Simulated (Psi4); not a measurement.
H2P (SMILES [PH2-]), charge -1, singlet, at a GFN2-xTB geometry (a gas-phase anion, which may not be bound at this level).

The Psi4 input:
```
memory 2 GB

molecule {
-1 1
  P    -0.00149906    0.07431072    0.08210974
  H     0.97078349   -0.55479397   -0.60060040
  H    -0.94829753   -0.55986685   -0.63104570
}

set basis 3-21g

energy('scs-mp2')
print_variables()
```

Q: What does this run give for the total energy, nuclear repulsion energy, MP2 correlation energy, number of basis functions?

A: 
| Property | Value |
|---|---|
| total energy | -340.167050 Ha |
| nuclear repulsion energy | 12.0849 Eh |
| MP2 correlation energy (unscaled; the total energy contains the SCS-MP2 one, -0.0663 Eh) | -0.0616 Eh |
| number of basis functions | 17 |

A gas-phase anion may not be bound at this level; its values then depend on the basis.
